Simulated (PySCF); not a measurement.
A GIAO shielding run with PySCF 2.14 (density fitting, non-relativistic, gas phase) on `ClC[Si@H](Cl)[SiH2]CC(Cl)Cl`, C$_{3}$H$_{8}$Cl$_{4}$Si$_{2}$:

```
$ OMP_NUM_THREADS=1 python probes_run.py task.json out

{"job": {"kind": "nmr", "xc": "PBE0", "basis": "pcSseg-1"}, "charge": 0, "multiplicity": 1}
Cl     3.567977     1.135891     0.211092
C      3.046886    -0.383967    -0.568565
Si     1.341962    -0.887603     0.161784
Cl     0.729040    -2.468305    -0.951929
Si    -0.053912     0.968242     0.007410
C     -1.876395     0.430902    -0.283611
C     -2.575162     0.120120     1.007905
Cl    -1.627648    -1.046086     1.966492
Cl    -4.205031    -0.561937     0.733261
H      3.014597    -0.187425    -1.638515
H      3.831032    -1.114560    -0.381191
H      1.623241    -1.405586     1.502928
H      0.262624     1.839583    -1.134826
H     -0.033878     1.801583     1.213780
H     -1.905520    -0.447380    -0.929232
H     -2.439260     1.215715    -0.788373
H     -2.707548     1.002842     1.634795
```

Hardware: 1 thread of an Arm Neoverse N1, shared host. The job also computes population analyses, field gradients.

(1) How large is the calculation?

(2) How long does it take, and how much memory does it need?

Results:

(1) 122 electrons, 235 basis functions and 1363 auxiliary functions.

(2) 110 s of wall time, with 14 SCF cycles and 5 response iterations; peak memory 1.1 GiB. Times on a shared host scatter by some tens of per cent.
